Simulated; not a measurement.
The numbers below are computed, except where a source is named.
Cu+, 28 electrons, occupied as [Ar] 3d8 4s2 (not the ground configuration). Level of theory: Dirac Kohn-Sham, PBE, spin-unpolarised, spherical densities, point nucleus; open shells fill j = l - 1/2 first (a radial shooting solver on a logarithmic mesh with Libxc functionals).

Unscreened Slater integrals over Kohn-Sham orbitals (eV). Large and small components are both included.

| integral | value |
|---|---|
| F0(4s1/2,4s1/2) | 10.494 |
| F0(4s1/2,3d5/2) | 13.320 |
| G2(4s1/2,3d5/2) | 1.4592 |
| F0(4s1/2,3d3/2) | 13.329 |
| G2(4s1/2,3d3/2) | 1.4407 |
| F0(4s1/2,3p3/2) | 13.553 |
| G1(4s1/2,3p3/2) | 0.79253 |
| F0(3d5/2,3d5/2) | 28.669 |
| F2(3d5/2,3d5/2) | 13.186 |
| F4(3d5/2,3d5/2) | 8.1896 |
| F0(3d5/2,3d3/2) | 28.755 |
| F2(3d5/2,3d3/2) | 13.227 |
| G2(3d5/2,3d3/2) | 13.212 |
| G4(3d5/2,3d3/2) | 8.2064 |
| F0(3d5/2,3p3/2) | 30.681 |
| F2(3d5/2,3p3/2) | 14.437 |
| G1(3d5/2,3p3/2) | 17.799 |
| G3(3d5/2,3p3/2) | 10.808 |
| F0(3d3/2,3d3/2) | 28.842 |
| F2(3d3/2,3d3/2) | 13.267 |
| F0(3d3/2,3p3/2) | 30.778 |
| F2(3d3/2,3p3/2) | 14.484 |
| G1(3d3/2,3p3/2) | 17.844 |
| G3(3d3/2,3p3/2) | 10.838 |
| F0(3p3/2,3p3/2) | 33.214 |
| F2(3p3/2,3p3/2) | 16.587 |

Timing: the run behind this took 0.1 s on one thread (processor not recorded).
